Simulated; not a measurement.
A nudged elastic band was laid between two geometries of CH$_{6}$Sn (8 atoms, charge 0, multiplicity 1).

Theory: RKS B3LYP-D4/def2-SVP.

| Item | Value |
| --- | --- |
| movable images | 5 |
| climbing image | yes |
| spring | 5.0 eV/Å² |
| optimiser | quadratic models (default) |
| start path | through a guess of the saddle point |
| force threshold | 0.05 eV/Å |
| iteration limit | 60 |
| end points | relaxed |

Image 0:

```xyz
8
Properties=species:S:1:pos:R:3
Sn 0.178 -0.036 0.409
H -0.325 -0.301 2.034
C 2.344 0.041 0.303
H 2.769 -0.915 0.641
H 2.661 0.230 -0.732
H 2.721 0.849 0.947
H -0.494 1.449 -0.147
H -0.416 -1.318 -0.574
```

Image 6:

```xyz
8
Properties=species:S:1:pos:R:3
Sn -0.942 0.043 0.363
H 1.493 -0.198 1.597
C 2.266 -0.034 0.825
H 2.771 -0.987 0.621
H 1.833 0.351 -0.112
H 2.980 0.707 1.211
H -0.507 1.329 -0.806
H -0.459 -1.212 -0.819
```

Problem. What changes between the two ends?

Solution. Bonds broken: Sn1–H2, Sn1–C3. Bonds formed: H2–C3. CH6Sn becomes CH4 + H2Sn.

Problem. Give the energies along the band, and the barrier.

Solution. It converged. The highest image is number 3 of 0 to 6, 52.3 kcal/mol above the first end and 48.4 kcal/mol above the last; the last end lies 3.9 kcal/mol above the first. Neighbouring images differ by up to 1.5 eV, so the band resolves the path poorly. A vibrational analysis at the climbing image gives one clearly imaginary mode, 1066i cm⁻¹: a first-order saddle point. The orbitals stay closed-shell, which can raise the energy where a bond breaks towards radicals; this wasn't checked here.

```
image  path coordinate (Å)  energy (kcal/mol)  Sn1–H2 (Å)  Sn1–C3 (Å)  H2–C3 (Å)
    0                 0.00                0.0        1.72        2.17       3.20
    1                 0.53                5.3        1.71        2.14       2.76
    2                 1.07               29.1        1.67        2.23       2.27
    3                 1.60               52.3        1.72        2.55       1.85
    4                 2.21               18.4        1.98        2.74       1.23
    5                 2.82                4.2        2.45        3.17       1.11
    6                 3.43                3.9        2.74        3.24       1.10
```

Problem. What is the geometry of the highest image?

Solution. 
```xyz
8
Properties=species:S:1:pos:R:3
Sn -0.377 -0.059 0.457
H 0.796 -0.214 1.701
C 2.171 0.008 0.484
H 2.583 -0.964 0.777
H 2.314 0.208 -0.584
H 2.549 0.829 1.104
H -0.343 1.484 -0.315
H -0.257 -1.293 -0.742
```

The run took 2.5 min on 1 thread of Intel(R) Xeon(R) 6975P-C (Granite Rapids), with other jobs on the host, peak memory 0.15 GiB.
